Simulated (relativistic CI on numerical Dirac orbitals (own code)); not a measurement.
**Electric-dipole lines of Bk³⁶⁺**

Calculated at this level of theory: Dirac-Coulomb-Breit CI, orbitals from a KLI potential per configuration, a model potential for QED, unscaled Slater integrals (own radial code, finite nucleus).

CI space (outside the closed core [Kr]): 4d10 4f14 5s, 4d10 4f14 5p, 4d10 4f14 5d, 4d10 4f13 5s2, 4d10 4f14 5f, 4d10 4f12 5s 5p2, 4d10 4f13 5s 5p, 4d10 4f14 5g, 4d10 4f13 5p2, 4d10 4f12 5s2 5p, 4d10 4f12 5s 5d2, 4d10 4f13 5p 5d, 4d10 4f13 5s 5d, 4d10 4f14 6s, 4d10 4f12 5s2 5d, 4d9 4f14 5s2. Levels of other configurations are missing.

| λ vac (Å) | Lower | Upper | A (s⁻¹) | E lower (eV) | E upper (eV) |
| --- | --- | --- | --- | --- | --- |
| 30.851 | 4d10 4f13 5s2 2F°_7/2 [4] | 4d9 4f14 5s2 2D_5/2 [161] | 4.37e+12 | 213.737 | 615.618 |
| 52.505 | 4d10 4f13 5s 5p 4D_7/2 [6] | 4d10 4f13 5s 5d 4F°_7/2 [60] | 9.77e+11 | 283.708 | 519.846 |
| 52.795 | 4d10 4f13 5s 5p 4D_7/2 [6] | 4d10 4f13 5s 5d 2H°_9/2 [59] | 7.58e+11 | 283.708 | 518.551 |
| 53.042 | 4d10 4f13 5s 5p 4G_5/2 [10] | 4d10 4f13 5s 5d 4H°_7/2 [75] | 1.08e+12 | 299.849 | 533.598 |
| 53.202 | 4d10 4f13 5p2 2F°_7/2 [16] | 4d10 4f13 5p 5d 2F_7/2 [147] | 1.98e+12 | 373.825 | 606.868 |
| 53.636 | 4d10 4f13 5s 5p 2G_7/2 [12] | 4d10 4f13 5s 5d 2H°_9/2 [84] | 1.51e+12 | 305.664 | 536.822 |
| 53.659 | 4d10 4f13 5p2 2F°_7/2 [16] | 4d10 4f13 5p 5d 2G_9/2 [144] | 1.85e+12 | 373.825 | 604.882 |
| 53.683 | 4d10 4f13 5s 5p 2G_9/2 [8] | 4d10 4f13 5s 5d 4H°_11/2 [62] | 1.57e+12 | 289.519 | 520.477 |
| 64.882 | 4d10 4f13 5s2 2F°_7/2 [4] | 4d10 4f13 5s 5p 2F_7/2 [26] | 1.05e+12 | 213.737 | 404.830 |
| 64.914 | 4d10 4f13 5s2 2F°_5/2 [5] | 4d10 4f13 5s 5p 2F_5/2 [33] | 1.05e+12 | 229.638 | 420.635 |
| 65.127 | 4d10 4f13 5s 5p 4D_7/2 [6] | 4d10 4f13 5p2 4F°_9/2 [34] | 5.23e+11 | 283.708 | 474.081 |
| 65.547 | 4d10 4f13 5s2 2F°_5/2 [5] | 4d10 4f13 5s 5p 2G_7/2 [32] | 1.01e+12 | 229.638 | 418.793 |
| 65.679 | 4d10 4f13 5s2 2F°_7/2 [4] | 4d10 4f13 5s 5p 2G_9/2 [24] | 9.90e+11 | 213.737 | 402.511 |
| 65.871 | 4d10 4f13 5s2 2F°_7/2 [4] | 4d10 4f13 5s 5p 2D_5/2 [23] | 9.19e+11 | 213.737 | 401.960 |
| 66.629 | 4d10 4f13 5s 5p 2G_9/2 [8] | 4d10 4f13 5p2 2H°_11/2 [36] | 4.43e+11 | 289.519 | 475.599 |
| 67.184 | 4d10 4f14 5s 2S_1/2 [1] | 4d10 4f14 5p 2P°_3/2 [3] | 6.96e+11 | 0.000 | 184.543 |
| 67.964 | 4d10 4f13 5s 5p 2G_9/2 [24] | 4d10 4f13 5p2 4G°_11/2 [116] | 9.50e+11 | 402.511 | 584.937 |
| 80.465 | 4d10 4f14 5d 2D_5/2 [15] | 4d10 4f14 5f 2F°_7/2 [43] | 6.75e+11 | 326.313 | 480.399 |
| 84.247 | 4d10 4f13 5s 5p 4G_11/2 [17] | 4d10 4f13 5s 5d 4H°_13/2 [82] | 4.94e+11 | 389.355 | 536.523 |
| 87.454 | 4d10 4f14 5p 2P°_3/2 [3] | 4d10 4f14 5d 2D_5/2 [15] | 4.61e+11 | 184.543 | 326.313 |

Terms are leading LS components. Brackets give the number of a level in order of energy, since labels repeat. The list gives strong lines, with weight on those to low levels, without lines whose two gauges differ by over a factor of 2.5, among the lowest 200 of 1620 levels, so that lines to higher ones, which can be the strongest, are missing. Levels whose partners in the same complex of configurations lie outside the list can be far off, and so can their lines. Rates are taken at the computed energies, electric ones in the length gauge.

At this charge energies of transitions that change n are usually good to better than 1 %, and those within a shell (Δn = 0) to a few per cent.

LS names give the leading component of a level, which can be under half, so a name can repeat, a term be missing and a line seem to break the LS rules.

The calculation behind this needed 1.9 s of wall time on one thread (processor not recorded).
